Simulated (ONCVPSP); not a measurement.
# Building the ONCV potential for Tb (Z = 65) (PBE, scalar-relativistic).

- Element: Tb
- Generator: ONCVPSP 4.0.1
- Type: optimised norm-conserving Vanderbilt (ONCV)
- Functional: PBE
- Relativity: scalar-relativistic
- Frozen core: [Kr] 4d10
- Valence charge: 19
- Reference configuration: 4f9 5s2 5p6 6s2
- Partial waves: 5s+6s: rc 2.60 bohr, ncon 4, nbas 8, qcut 4.1 1/bohr, 2 projectors; 5p: rc 1.70 bohr, ncon 4, nbas 7, qcut 5.4 1/bohr, 2 projectors, debl 2.1 Ha; d scattering state at 0.11 Ha: rc 2.65 bohr, ncon 4, nbas 8, qcut 3.8 1/bohr, 2 projectors, debl 1.4 Ha; 4f: rc 1.00 bohr, ncon 4, nbas 8, qcut 15.9 1/bohr, 2 projectors, debl 0.6 Ha
- Local potential: polynomial inside 0.90 bohr (lpopt 5, dvloc0 0 Ha)
- Core correction: none

All-electron outer shells of the reference configuration (PBE, scalar-relativistic, ld1.x):

| shell | level (eV) | outermost node (bohr) | outermost maximum (bohr) |
| --- | --- | --- | --- |
| 5s | -47.48 | 0.64 | 1.18 |
| 5p | -24.83 | 0.69 | 1.35 |
| 6s | -3.70 | 1.60 | 3.54 |
| 4f | -3.03 | – | 0.56 |

(1) Does the generator finish with these settings?

## Answers

(1) No. ONCVPSP 4.0.1 stopped with "sratom123: lschfb convergence ERROR n,l,iter= 4 3 4": the all-electron bound-state solver failed for one shell.

Time and hardware: the ONCVPSP run behind this lasted 0.06 s of wall time on one thread (processor not recorded).
